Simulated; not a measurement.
Cn: PBE-D4/def2-TZVP single points on relaxed structures, gas phase. Each cluster is the lowest isomer that a short search found in that spin, judged at the geometry's level, and lower ones may exist. Binding counts from free atoms in the multiplicity of their measured ground term, without zero-point energy. Singlets are spin-restricted. The structures are stationary points that may keep the symmetry of their start. Remarks come from the PBE and PBE0 runs and from stability tests at other levels; not every state was tested. HOMO above LUMO (over both spins in singlets and doublets, within one spin in higher multiplets; at PBE or PBE0), or a gap under 0.15 eV within one spin, warns that the state may not be the lowest or that an electron is smeared out.

Q: Estimate the order by vertical IE (eV), lowest first.
A. C10 (singlet)
B. C6 (singlet)
C. C3 (singlet)
D. C5 (singlet)

A: A (9.29), B (10.52), D (11.00), C (11.73).

In full:

| species | atoms | state | geometry | HOMO (eV) | LUMO (eV) | gap (eV) | vertical IE (eV) | binding per atom (eV) | lowest of the spins relaxed | point group (within 0.1 Å) | remarks |
| --- | --- | --- | --- | --- | --- | --- | --- | --- | --- | --- | --- |
| C3 | 3 | singlet | r2SCAN-D4/def2-TZVP | -7.92 | -5.54 | 2.38 | 11.73 | 4.98 | singlet, of singlet/triplet/quintet | D∞h | spin-contaminated (⟨S²⟩ up to 0.97) (+1 doublet) |
| C5 | 5 | singlet | PBE-D4/def2-SVP | -7.94 | -5.67 | 2.28 | 11.00 | 5.76 | singlet, of singlet/triplet/quintet | D∞h | gap within one spin near zero at PBE or PBE0 (+1 doublet), spin-contaminated (⟨S²⟩ up to 1.27) (+1 doublet), spin-contaminated (⟨S²⟩ up to 2.23) (triplet), spin-contaminated (⟨S²⟩ up to 6.25) (quintet) |
| C6 | 6 | singlet | PBE0-D4/def2-SVP | -7.56 | -5.25 | 2.31 | 10.52 | 5.89 | – | D3h | spin-contaminated (⟨S²⟩ up to 1.25) (+1 doublet) |
| C10 | 10 | singlet | PBE-D4/def2-SVP | -6.76 | -3.10 | 3.66 | 9.29 | 6.56 | – | D5h | restricted SCF unstable in HF, gap within one spin near zero at PBE or PBE0 (+1 doublet), spin-contaminated (⟨S²⟩ up to 0.85) (+1 doublet) |

The gap (eV) runs from 2.28 (C5) to 3.66 (C10). It doesn't follow size steadily. The vertical IE (eV) runs from 9.29 (C10) to 11.73 (C3). It falls with size. The binding per atom (eV) runs from 4.98 (C3) to 6.56 (C10). It rises with size.

Wall-clock times, where recorded: PBE0-D4/def2-TZVP single point (4 runs, 3 to 10 atoms), 0.45 to 9 s each on 2 to 4 threads; r2SCAN-D4/def2-TZVP relaxation (3 atoms), 2.2 s on 4 threads; PBE-D4/def2-TZVP single point (13 runs, 3 to 10 atoms), 0.3 to 37 s each on 2 to 4 threads; PBE-D4/def2-SVP relaxation (2 runs, 5 to 10 atoms), 1.3 to 21 s each on 4 threads; PBE0-D4/def2-SVP relaxation (6 atoms), 24 s on 2 threads. They ran on Arm Neoverse V1 or Arm Neoverse V2. Launch command of the longest: `dft run in.yaml --threads 4 --pin off --events-out ev --progress --plain --max-ram 8704MiB`. This isn't a like-for-like benchmark. The hosts were shared, and the program was a development build.
